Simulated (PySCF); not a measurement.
PySCF input for Al(H)(Me)(OEt) (C3H9AlO), SMILES CC[O][AlH][CH3], ωB97X/def2-TZVP. Geometry optimised at PBE0-D3(BJ)/def2-SVP. The values are those of a single conformer.

```python
import numpy as np
from pyscf import gto, scf, dft, lo
from pyscf.data import radii
from pyscf.prop.polarizability import rks as pol

mol = gto.M(
    atom='''
    Al   -0.09929419   -0.18001009    1.22445609
    H    -1.16812992   -1.26846802    1.67955887
    C     1.25730602    0.58452522    2.38814073
    H     1.88791568    1.31538721    1.85895811
    H     1.91536754   -0.19903402    2.80061740
    H     0.79831907    1.09289275    3.25305956
    O    -0.15619988    0.35178478   -0.39428696
    C    -0.90886756    0.06924545   -1.53317508
    C    -0.06024137   -0.58468715   -2.60492871
    H    -1.77263371   -0.58440579   -1.29504540
    H    -1.33190337    1.01281855   -1.92627273
    H     0.33389675   -1.55183400   -2.25482357
    H    -0.64749200   -0.76369256   -3.51902278
    H     0.79590098    0.05768773   -2.86088481
    ''',
    basis='def2-TZVP',
    charge=0,
    spin=0,
    max_memory=1600,
    verbose=4,
)
mf = dft.RKS(mol, xc='wb97x').density_fit(auxbasis='def2-universal-jkfit')
mf.grids.level = 3
mf.conv_tol = 1e-10
mf.max_cycle = 100
mf.kernel()
mf.analyze()

dm = mf.make_rdm1()
dma, dmb = (dm[0], dm[1]) if dm.ndim == 3 else (dm / 2, dm / 2)
S, Zs, sl = mol.intor('int1e_ovlp'), mol.atom_charges(), mol.aoslice_by_atom()[:, 2:]
def atom_sum(d, blocks=sl):
    return np.array([d[p0:p1].sum() for p0, p1 in blocks])
pop = {'Mulliken': (atom_sum(np.diag(dma @ S)), atom_sum(np.diag(dmb @ S)))}
for name, c in (('lowdin', lo.orth_ao(mol, 'lowdin', pre_orth_ao=None)), ('meta_lowdin', lo.orth_ao(mol, 'meta_lowdin'))):
    c = S @ c
    pop[name] = (atom_sum(np.diag(c.T @ dma @ c)), atom_sum(np.diag(c.T @ dmb @ c)))
orbo = mf.mo_coeff[:, mf.mo_occ > 0]
c = S @ lo.vec_lowdin(lo.iao.iao(mol, orbo), S)
ref = lo.iao.reference_mol(mol).aoslice_by_atom()[:, 2:]
pop['IAO'] = (atom_sum(np.diag(c.T @ dma @ c), ref), atom_sum(np.diag(c.T @ dmb @ c), ref))
for name, (a, b) in pop.items():
    print(name, 'charges', (Zs - a - b).round(4), 'spin', (a - b).round(4))
PS, RS = (dma + dmb) @ S, (dma - dmb) @ S
mayer = np.array([[(PS[a:b, c:d] * PS[c:d, a:b].T + RS[a:b, c:d] * RS[c:d, a:b].T).sum() for c, d in sl] for a, b in sl])
c = S @ lo.orth_ao(mol, 'lowdin', pre_orth_ao=None)
wa, wb = c.T @ dma @ c, c.T @ dmb @ c
wiberg = np.array([[2 * (wa[a:b, e:f]**2 + wb[a:b, e:f]**2).sum() for e, f in sl] for a, b in sl])
for i in range(mol.natm):
    for j in range(i):
        if max(mayer[i, j], wiberg[i, j]) > 0.1:
            print(f'bond order {mol.atom_symbol(j)}{j + 1}-{mol.atom_symbol(i)}{i + 1}: Mayer {mayer[i, j]:.3f}, Wiberg (Lowdin) {wiberg[i, j]:.3f}')
# multipoles about the centre of nuclear charge
Zn = np.array([gto.charge(mol.atom_pure_symbol(i)) for i in range(mol.natm)])
O = Zn @ mol.atom_coords() / Zn.sum()
R = mol.atom_coords() - O
with mol.with_common_orig(O):
    r, rr = mol.intor('int1e_r'), mol.intor('int1e_rr').reshape(3, 3, mol.nao, mol.nao)
dip = (Zs @ R - np.einsum('xij,ij->x', r, dma + dmb)) * 2.541746473
q2 = np.einsum('a,ax,ay->xy', Zs, R, R) - np.einsum('xyij,ij->xy', rr, dma + dmb)
quad = (1.5 * q2 - 0.5 * np.trace(q2) * np.eye(3)) * 1.3450342
print('dipole / D', dip.round(4), 'traceless quadrupole (Buckingham) / D A', quad.round(4))
# charges fitted to the electrostatic potential on shells of 1.4 to 2.0 van der Waals radii
rv = radii.VDW[Zn]
leb = dft.LebedevGrid.MakeAngularGrid(50)[:, :3]
pts = np.vstack([p for s in (1.4, 1.6, 1.8, 2.0) for i in range(mol.natm) for p in [mol.atom_coord(i) + s * rv[i] * leb]
                 for p in [p[(np.linalg.norm(p[:, None] - mol.atom_coords(), axis=2) >= s * rv - 1e-6).all(1)]]])
A = 1 / np.linalg.norm(pts[:, None] - mol.atom_coords(), axis=2)
V = A @ Zs - np.hstack([np.einsum('gij,ij->g', mol.intor('int1e_grids', grids=p), dma + dmb) for p in np.array_split(pts, 40)])
n = mol.natm
esp = np.linalg.solve(np.block([[A.T @ A, np.ones((n, 1))], [np.ones((1, n)), np.zeros((1, 1))]]), np.r_[A.T @ V, mol.charge])[:n]
print('ESP charges', esp.round(4))
p = pol.Polarizability(mf)
p.max_cycle_cphf = 60
try:
    alpha = p.polarizability()
except RuntimeError as err:
    print('polarisability failed:', err)
```

Output:

```
[...]
MO #169 energy= 3.42382200752604   occ= 0
MO #170 energy= 3.42745957787796   occ= 0
MO #171 energy= 3.45671036852197   occ= 0
MO #172 energy= 3.46484320357207   occ= 0
MO #173 energy= 3.48891077754128   occ= 0
MO #174 energy= 3.52321806747432   occ= 0
MO #175 energy= 3.62643275729833   occ= 0
MO #176 energy= 3.64392039537942   occ= 0
MO #177 energy= 3.65925492008247   occ= 0
MO #178 energy= 3.67159755433276   occ= 0
MO #179 energy= 3.68291339641726   occ= 0
MO #180 energy= 3.73774326729493   occ= 0
MO #181 energy= 3.86708303283818   occ= 0
MO #182 energy= 3.89621127857196   occ= 0
MO #183 energy= 3.99298490670914   occ= 0
MO #184 energy= 4.02857341021724   occ= 0
MO #185 energy= 4.10148502671091   occ= 0
MO #186 energy= 4.29712730724732   occ= 0
MO #187 energy= 4.33735501405294   occ= 0
MO #188 energy= 4.34201456544692   occ= 0
MO #189 energy= 4.38889386337537   occ= 0
MO #190 energy= 4.44745295922514   occ= 0
MO #191 energy= 4.47230513895481   occ= 0
MO #192 energy= 4.53366929264948   occ= 0
MO #193 energy= 4.61038893082331   occ= 0
MO #194 energy= 4.75172237943023   occ= 0
MO #195 energy= 4.85423777744296   occ= 0
MO #196 energy= 5.29485867196452   occ= 0
MO #197 energy= 5.30440094132428   occ= 0
MO #198 energy= 5.50269689189273   occ= 0
MO #199 energy= 5.51256812412308   occ= 0
MO #200 energy= 5.94979962018375   occ= 0
MO #201 energy= 5.995987819256     occ= 0
MO #202 energy= 6.20582534537316   occ= 0
MO #203 energy= 6.6009128953925    occ= 0
MO #204 energy= 6.70551544270639   occ= 0
MO #205 energy= 6.96928365823923   occ= 0
MO #206 energy= 7.06864053124393   occ= 0
MO #207 energy= 7.25872726993386   occ= 0
MO #208 energy= 8.06814385645756   occ= 0
MO #209 energy= 9.34468714652004   occ= 0
MO #210 energy= 9.5751537193165    occ= 0
MO #211 energy= 9.82263518305695   occ= 0
MO #212 energy= 22.2208370487333   occ= 0
MO #213 energy= 22.3515121215107   occ= 0
MO #214 energy= 22.5553889880959   occ= 0
MO #215 energy= 43.9383674748155   occ= 0
 ** Mulliken pop on meta-lowdin orthogonal AOs  **
 ** Mulliken pop  **
pop of  0 Al 1s           1.99997
pop of  0 Al 2s           1.99949
pop of  0 Al 3s           0.82783
pop of  0 Al 4s           0.00410
pop of  0 Al 5s           0.00016
pop of  0 Al 2px          1.99982
pop of  0 Al 2py          1.99981
pop of  0 Al 2pz          1.99984
pop of  0 Al 3px          0.46242
pop of  0 Al 3py          0.39623
pop of  0 Al 3pz          0.37648
pop of  0 Al 4px          0.00506
pop of  0 Al 4py          0.00456
pop of  0 Al 4pz          0.00665
pop of  0 Al 5px          0.00030
pop of  0 Al 5py          0.00032
pop of  0 Al 5pz          0.00025
pop of  0 Al 6px          0.00024
pop of  0 Al 6py          0.00022
pop of  0 Al 6pz          0.00056
pop of  0 Al 3dxy         0.00444
pop of  0 Al 3dyz         0.00958
pop of  0 Al 3dz^2        0.00736
pop of  0 Al 3dxz         0.01064
pop of  0 Al 3dx2-y2      0.00142
pop of  0 Al 4dxy         0.00074
pop of  0 Al 4dyz         0.00064
pop of  0 Al 4dz^2        0.00149
pop of  0 Al 4dxz         0.00094
pop of  0 Al 4dx2-y2      0.00020
pop of  0 Al 4f-3         0.00013
pop of  0 Al 4f-2         0.00029
pop of  0 Al 4f-1         0.00044
pop of  0 Al 4f+0         0.00063
pop of  0 Al 4f+1         0.00049
pop of  0 Al 4f+2         0.00014
pop of  0 Al 4f+3         0.00011
pop of  1 H 1s            1.16924
pop of  1 H 2s            0.00106
pop of  1 H 3s            0.00123
pop of  1 H 2px           0.00159
pop of  1 H 2py           0.00157
pop of  1 H 2pz           0.00029
pop of  2 C 1s            1.99991
pop of  2 C 2s            1.07376
pop of  2 C 3s            0.00095
pop of  2 C 4s            0.00315
pop of  2 C 5s            0.00031
pop of  2 C 2px           1.21697
pop of  2 C 2py           1.15282
pop of  2 C 2pz           1.19789
pop of  2 C 3px           0.00153
pop of  2 C 3py           0.00111
pop of  2 C 3pz           0.00139
pop of  2 C 4px           0.00025
pop of  2 C 4py           0.00014
pop of  2 C 4pz           0.00035
pop of  2 C 3dxy          0.00094
pop of  2 C 3dyz          0.00080
pop of  2 C 3dz^2         0.00030
pop of  2 C 3dxz          0.00093
pop of  2 C 3dx2-y2       0.00039
pop of  2 C 4dxy          0.00036
pop of  2 C 4dyz          0.00030
pop of  2 C 4dz^2         0.00029
pop of  2 C 4dxz          0.00021
pop of  2 C 4dx2-y2       0.00017
pop of  2 C 4f-3          0.00001
pop of  2 C 4f-2          0.00129
pop of  2 C 4f-1          0.00010
pop of  2 C 4f+0          0.00005
pop of  2 C 4f+1          0.00016
pop of  2 C 4f+2          0.00003
pop of  2 C 4f+3          0.00019
pop of  3 H 1s            0.86559
pop of  3 H 2s            0.00369
pop of  3 H 3s            0.00201
pop of  3 H 2px           0.00028
pop of  3 H 2py           0.00032
pop of  3 H 2pz           0.00024
pop of  4 H 1s            0.86755
pop of  4 H 2s            0.00308
pop of  4 H 3s            0.00186
pop of  4 H 2px           0.00035
pop of  4 H 2py           0.00037
pop of  4 H 2pz           0.00020
pop of  5 H 1s            0.86749
pop of  5 H 2s            0.00309
pop of  5 H 3s            0.00186
pop of  5 H 2px           0.00023
pop of  5 H 2py           0.00019
pop of  5 H 2pz           0.00050
pop of  6 O 1s            1.99996
pop of  6 O 2s            1.58857
pop of  6 O 3s            0.00237
pop of  6 O 4s            0.00055
pop of  6 O 5s            0.00007
pop of  6 O 2px           1.71891
pop of  6 O 2py           1.81678
pop of  6 O 2pz           1.48955
pop of  6 O 3px           0.00548
pop of  6 O 3py           0.00634
pop of  6 O 3pz           0.00273
pop of  6 O 4px           0.00033
pop of  6 O 4py           0.00051
pop of  6 O 4pz           0.00103
pop of  6 O 3dxy          0.00096
pop of  6 O 3dyz          0.00133
pop of  6 O 3dz^2         0.00134
pop of  6 O 3dxz          0.00172
pop of  6 O 3dx2-y2       0.00106
pop of  6 O 4dxy          0.00007
pop of  6 O 4dyz          0.00024
pop of  6 O 4dz^2         0.00026
pop of  6 O 4dxz          0.00016
pop of  6 O 4dx2-y2       0.00010
pop of  6 O 4f-3          0.00001
pop of  6 O 4f-2          0.00008
pop of  6 O 4f-1          0.00023
pop of  6 O 4f+0          0.00034
pop of  6 O 4f+1          0.00032
pop of  6 O 4f+2          0.00008
pop of  6 O 4f+3          0.00001
pop of  7 C 1s            1.99992
pop of  7 C 2s            0.97176
pop of  7 C 3s            0.00246
pop of  7 C 4s            0.00070
pop of  7 C 5s            0.00009
pop of  7 C 2px           0.99250
pop of  7 C 2py           1.09351
pop of  7 C 2pz           0.86612
pop of  7 C 3px           0.00407
pop of  7 C 3py           0.00361
pop of  7 C 3pz           0.00357
pop of  7 C 4px           0.00038
pop of  7 C 4py           0.00024
pop of  7 C 4pz           0.00060
pop of  7 C 3dxy          0.00211
pop of  7 C 3dyz          0.00257
pop of  7 C 3dz^2         0.00226
pop of  7 C 3dxz          0.00266
pop of  7 C 3dx2-y2       0.00110
pop of  7 C 4dxy          0.00020
pop of  7 C 4dyz          0.00015
pop of  7 C 4dz^2         0.00020
pop of  7 C 4dxz          0.00014
pop of  7 C 4dx2-y2       0.00015
pop of  7 C 4f-3          0.00027
pop of  7 C 4f-2          0.00061
pop of  7 C 4f-1          0.00007
pop of  7 C 4f+0          0.00013
pop of  7 C 4f+1          0.00056
pop of  7 C 4f+2          0.00012
pop of  7 C 4f+3          0.00019
pop of  8 C 1s            1.99991
pop of  8 C 2s            1.02494
pop of  8 C 3s            0.00204
pop of  8 C 4s            0.00092
pop of  8 C 5s            0.00003
pop of  8 C 2px           1.10009
pop of  8 C 2py           1.10784
pop of  8 C 2pz           1.07718
pop of  8 C 3px           0.00246
pop of  8 C 3py           0.00216
pop of  8 C 3pz           0.00286
pop of  8 C 4px           0.00020
pop of  8 C 4py           0.00025
pop of  8 C 4pz           0.00018
pop of  8 C 3dxy          0.00126
pop of  8 C 3dyz          0.00072
pop of  8 C 3dz^2         0.00061
pop of  8 C 3dxz          0.00171
pop of  8 C 3dx2-y2       0.00057
pop of  8 C 4dxy          0.00023
pop of  8 C 4dyz          0.00014
pop of  8 C 4dz^2         0.00030
pop of  8 C 4dxz          0.00012
pop of  8 C 4dx2-y2       0.00014
pop of  8 C 4f-3          0.00029
pop of  8 C 4f-2          0.00063
pop of  8 C 4f-1          0.00004
pop of  8 C 4f+0          0.00011
pop of  8 C 4f+1          0.00069
pop of  8 C 4f+2          0.00017
pop of  8 C 4f+3          0.00021
pop of  9 H 1s            0.91363
pop of  9 H 2s            0.00379
pop of  9 H 3s            0.00221
pop of  9 H 2px           0.00068
pop of  9 H 2py           0.00039
pop of  9 H 2pz           0.00027
pop of  10 H 1s           0.89668
pop of  10 H 2s           0.00414
pop of  10 H 3s           0.00230
pop of  10 H 2px          0.00019
pop of  10 H 2py          0.00085
pop of  10 H 2pz          0.00022
pop of  11 H 1s           0.88969
pop of  11 H 2s           0.00346
pop of  11 H 3s           0.00203
pop of  11 H 2px          0.00015
pop of  11 H 2py          0.00063
pop of  11 H 2pz          0.00008
pop of  12 H 1s           0.88510
pop of  12 H 2s           0.00361
pop of  12 H 3s           0.00200
pop of  12 H 2px          0.00021
pop of  12 H 2py          0.00005
pop of  12 H 2pz          0.00064
pop of  13 H 1s           0.88137
pop of  13 H 2s           0.00413
pop of  13 H 3s           0.00215
pop of  13 H 2px          0.00052
pop of  13 H 2py          0.00027
pop of  13 H 2pz          0.00006
 [note: PySCF takes these on meta-Lowdin orbitals]
 ** Mulliken atomic charges  **
charge of    0Al =      0.87602
charge of    1H =     -0.17499
charge of    2C =     -0.65708
charge of    3H =      0.12787
charge of    4H =      0.12658
charge of    5H =      0.12663
charge of    6O =     -0.64146
charge of    7C =      0.04698
charge of    8C =     -0.32903
charge of    9H =      0.07902
charge of   10H =      0.09563
charge of   11H =      0.10396
charge of   12H =      0.10840
charge of   13H =      0.11149
Dipole moment(X, Y, Z, Debye): -0.09083, -0.12331,  0.00952
Mulliken charges [ 0.5456 -0.1357 -0.5931  0.1392  0.1288  0.1285 -0.3638 -0.0117 -0.3277
  0.0809  0.0859  0.1011  0.1074  0.1145] spin [0. 0. 0. 0. 0. 0. 0. 0. 0. 0. 0. 0. 0. 0.]
lowdin charges [ 0.208  -0.1188 -0.498   0.1378  0.1372  0.1373  0.091  -0.3734 -0.3159
  0.1168  0.1193  0.1168  0.121   0.1209] spin [0. 0. 0. 0. 0. 0. 0. 0. 0. 0. 0. 0. 0. 0.]
meta_lowdin charges [ 0.876  -0.175  -0.6571  0.1279  0.1266  0.1266 -0.6415  0.047  -0.329
  0.079   0.0956  0.104   0.1084  0.1115] spin [0. 0. 0. 0. 0. 0. 0. 0. 0. 0. 0. 0. 0. 0.]
IAO charges [ 1.0531 -0.2397 -0.819   0.1557  0.154   0.154  -0.6741 -0.0082 -0.4138
  0.1044  0.124   0.1322  0.1365  0.1409] spin [0. 0. 0. 0. 0. 0. 0. 0. 0. 0. 0. 0. 0. 0.]
bond order Al1-H2: Mayer 0.956, Wiberg (Lowdin) 0.928
bond order Al1-C3: Mayer 0.982, Wiberg (Lowdin) 1.195
bond order Al1-H4: Mayer 0.013, Wiberg (Lowdin) 0.111
bond order C3-H4: Mayer 0.951, Wiberg (Lowdin) 0.892
bond order Al1-H5: Mayer 0.022, Wiberg (Lowdin) 0.115
bond order C3-H5: Mayer 0.947, Wiberg (Lowdin) 0.889
bond order Al1-H6: Mayer 0.022, Wiberg (Lowdin) 0.115
bond order C3-H6: Mayer 0.947, Wiberg (Lowdin) 0.888
bond order Al1-O7: Mayer 1.186, Wiberg (Lowdin) 1.537
bond order Al1-C8: Mayer 0.043, Wiberg (Lowdin) 0.199
bond order O7-C8: Mayer 0.958, Wiberg (Lowdin) 1.520
bond order O7-C9: Mayer -0.007, Wiberg (Lowdin) 0.119
bond order C8-C9: Mayer 0.979, Wiberg (Lowdin) 1.323
bond order C8-H10: Mayer 0.974, Wiberg (Lowdin) 0.871
bond order C8-H11: Mayer 0.965, Wiberg (Lowdin) 0.878
bond order C9-H12: Mayer 0.975, Wiberg (Lowdin) 0.907
bond order C9-H13: Mayer 0.974, Wiberg (Lowdin) 0.904
bond order C9-H14: Mayer 0.977, Wiberg (Lowdin) 0.906
dipole / D [-0.0908 -0.1233  0.0095] traceless quadrupole (Buckingham) / D A [[-0.5997 -4.2263  1.5531]
 [-4.2263 -0.6027  2.0415]
 [ 1.5531  2.0415  1.2024]]
ESP charges [ 1.0465 -0.3264 -0.8674  0.1944  0.1791  0.1774 -0.6481  0.4037 -0.3993
 -0.0524 -0.0102  0.1065  0.0854  0.1109]
Isotropic polarizability 66.6596835214
Polarizability anisotropy 14.9298224075
 [note: in bohr^3; PySCF takes this from the diagonal elements only, so it depends on the orientation. The off-diagonal elements (xy 3.29, xz 5.65, yz 1.72) make the rotation-invariant anisotropy larger]
```

The calculation finished and met its thresholds.

Cost: roughly 120 core-seconds.
